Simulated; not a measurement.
`C#CSS[SiH2]C` + NH₃ → `C#CN` + `C[SiH2]SS`  (substitution at a C–S bond)

Program: an electronic-structure code. Geometries: PBE0-D4/def2-TZVP. ΔE: electronic, gas phase. CCSD(T)/CBS is the MP2 limit (def2-TZVPP, def2-QZVPP) plus CCSD(T) − MP2 in def2-TZVPP, frozen cores. This one scheme is used for every species. Functionals use def2-TZVPP. Each species was taken in one conformer, which may not be the lowest.

`C#CSS[SiH2]C`:

Cartesian coordinates in Å:
```
C 2.464 0.017 -2.713
C 2.386 0.424 -1.581
S 2.373 0.963 0.003
S 0.414 1.580 0.284
Si -0.387 -0.332 0.875
C -2.208 -0.089 1.194
H 2.528 -0.337 -3.715
H 0.329 -0.788 2.093
H -0.145 -1.299 -0.225
H -2.659 -1.036 1.502
H -2.375 0.641 1.989
H -2.720 0.255 0.293
```

NH₃:

Cartesian coordinates in Å:
```
N -0.214 0.089 0.160
H -0.263 0.466 -0.779
H 0.682 0.364 0.544
H -0.204 -0.920 0.075
```

`C#CN`:

```xyz
6

C     1.031   -0.981   -0.254
C     0.193   -0.133   -0.101
N    -0.723    0.843    0.014
H     1.770   -1.733   -0.386
H    -1.682    0.540   -0.070
H    -0.588    1.465    0.797
```

`C[SiH2]SS`:

Cartesian coordinates in Å:
```
C -0.980 -0.379 1.027
Si 0.133 0.869 0.211
S 1.999 0.003 -0.419
S 1.245 -1.395 -1.739
H -0.509 -0.791 1.921
H -1.924 0.091 1.315
H -1.200 -1.198 0.339
H -0.528 1.478 -0.973
H 0.542 1.942 1.159
H 1.222 -0.621 -2.841
```

CCSD(T)/CBS gives +0.30 eV.

(1) Another level gave +0.20 eV. Which?
A. PBE0-D4/def2-TZVPP
B. r2SCAN-D4/def2-TZVPP
C. MP2/def2-TZVPP
D. HF/def2-TZVPP

Largest T1 diagnostic among the species: 0.013.

Results:

(1) A. PBE0-D4 0.20, r2SCAN-D4 0.27, MP2/def2-TZVPP 0.38, HF/def2-TZVPP 0.05 eV.

The D4 term adds +0.06 eV with B3LYP and +0.03 eV with PBE0; it sums over pairs of atoms, weighted by their polarisabilities, and B3LYP, whose exchange is more repulsive, gets the larger term. From PBE to PBE0 (25 % exact exchange), in def2-TZVPP and without D4, ΔE moves by −0.05 eV. In def2-TZVPP, CCSD(T) changes the Hartree–Fock value by +0.24 eV (the triples alone add +0.06 eV) and MP2 changes it by +0.33 eV.

B3LYP here is the variant with VWN-RPA as its local correlation; programs differ in this.

CCSD(T)/CBS has its own doubt, a few kJ/mol and more with outer-core shells, so smaller differences from it don't rank the levels.

Wall-clock times of runs on species here (4 to 12 atoms): PBE0-D4/def2-TZVPP single point (4 runs), 0.46 to 6 s each on 2 threads, plus one NVIDIA H100 GPU for one of the runs; CCSD(T)/def2-TZVPP single point (4 runs), 1.6 s to 7.9 min each on 2 threads, plus one NVIDIA H100 GPU for one of the runs; PBE0-D4/def2-TZVP relaxation (4 runs), 2.4 to 41 s each on 2 threads, plus one NVIDIA H100 GPU for one of the runs; CCSD(T)/def2-QZVPP single point (2 runs), 10 s to 2.9 min each on 2 threads. They ran on AMD EPYC 7R13 or Arm Neoverse V1 (where recorded). Some hosts and some GPUs were shared, and the program was a development build.
